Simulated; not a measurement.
Results of a calculation; reference values are marked as such.
The hassium anion Hs0.5-, configuration [Rn] 5f14 6d7 7s1.5 (fractional occupations, a model configuration).

Level of theory: scalar-relativistic Kohn-Sham, PBEsol, spin-unpolarised, spherical densities, finite nucleus; Fermi nuclear charge, rms radius 5.97 fm (estimated from 0.836 A^(1/3) + 0.57 fm) (a radial shooting solver on a logarithmic mesh with Libxc functionals).

Energy parts (Ry):
part                        energy
total                  -85031.2994
kinetic                109188.0408
electron-nucleus      -223673.7533
Hartree                 30708.6877
exchange-correlation    -1254.2746

Orbitals (lengths in bohr, moments of r in powers of bohr; <r^-3> diverges for s and p1/2; r(max) is where P^2 peaks; r(90%) holds 90 % of the orbital's charge):
[
 {"orbital": "1s", "occ.": "2", "eigenvalue (Ry)": "-12793.63", "r(max)": "0.005806", "<r>": "0.01051", "r(90%)": "0.0199", "<r^-3>": "-"},
 {"orbital": "2s", "occ.": "2", "eigenvalue (Ry)": "-2557.866", "r(max)": "0.03684", "<r>": "0.04410", "r(90%)": "0.0696", "<r^-3>": "-"},
 {"orbital": "2p", "occ.": "6", "eigenvalue (Ry)": "-1971.228", "r(max)": "0.03347", "<r>": "0.04359", "r(90%)": "0.0717", "<r^-3>": "97400"},
 {"orbital": "3s", "occ.": "2", "eigenvalue (Ry)": "-677.8051", "r(max)": "0.1060", "<r>": "0.1147", "r(90%)": "0.169", "<r^-3>": "-"},
 {"orbital": "3p", "occ.": "6", "eigenvalue (Ry)": "-520.3667", "r(max)": "0.1133", "<r>": "0.1232", "r(90%)": "0.185", "<r^-3>": "25220"},
 {"orbital": "3d", "occ.": "10", "eigenvalue (Ry)": "-417.0393", "r(max)": "0.09360", "<r>": "0.1133", "r(90%)": "0.175", "<r^-3>": "2337"},
 {"orbital": "4s", "occ.": "2", "eigenvalue (Ry)": "-188.8473", "r(max)": "0.2348", "<r>": "0.2450", "r(90%)": "0.350", "<r^-3>": "-"},
 {"orbital": "4p", "occ.": "6", "eigenvalue (Ry)": "-137.8111", "r(max)": "0.2598", "<r>": "0.2720", "r(90%)": "0.392", "<r^-3>": "7197"},
 {"orbital": "4d", "occ.": "10", "eigenvalue (Ry)": "-98.46028", "r(max)": "0.2624", "<r>": "0.2808", "r(90%)": "0.413", "<r^-3>": "625.4"},
 {"orbital": "4f", "occ.": "14", "eigenvalue (Ry)": "-60.79259", "r(max)": "0.2219", "<r>": "0.2679", "r(90%)": "0.408", "<r^-3>": "146.4"},
 {"orbital": "5s", "occ.": "2", "eigenvalue (Ry)": "-46.53251", "r(max)": "0.4705", "<r>": "0.4874", "r(90%)": "0.685", "<r^-3>": "-"},
 {"orbital": "5p", "occ.": "6", "eigenvalue (Ry)": "-29.73090", "r(max)": "0.5346", "<r>": "0.5601", "r(90%)": "0.793", "<r^-3>": "1993"},
 {"orbital": "5d", "occ.": "10", "eigenvalue (Ry)": "-15.68118", "r(max)": "0.5903", "<r>": "0.6368", "r(90%)": "0.920", "<r^-3>": "150.2"},
 {"orbital": "5f", "occ.": "14", "eigenvalue (Ry)": "-2.80537", "r(max)": "0.6697", "<r>": "0.8020", "r(90%)": "1.23", "<r^-3>": "23.38"},
 {"orbital": "6s", "occ.": "2", "eigenvalue (Ry)": "-7.34570", "r(max)": "0.9526", "<r>": "1.025", "r(90%)": "1.45", "<r^-3>": "-"},
 {"orbital": "6p", "occ.": "6", "eigenvalue (Ry)": "-3.12658", "r(max)": "1.161", "<r>": "1.297", "r(90%)": "1.86", "<r^-3>": "352.2"},
 {"orbital": "6d", "occ.": "7", "eigenvalue (Ry)": "-0.07772", "r(max)": "1.611", "<r>": "2.217", "r(90%)": "3.55", "<r^-3>": "11.13"},
 {"orbital": "7s", "occ.": "1.5", "eigenvalue (Ry)": "-0.30008", "r(max)": "2.396", "<r>": "2.909", "r(90%)": "4.35", "<r^-3>": "-"}
]

The highest occupied level is 6d at -1.057 eV. The electron density at the nucleus is 2.816e+07 e/bohr^3 (large components only).

Time and hardware: the calculation behind this took 0.22 s (wall time) on one thread (processor not recorded).
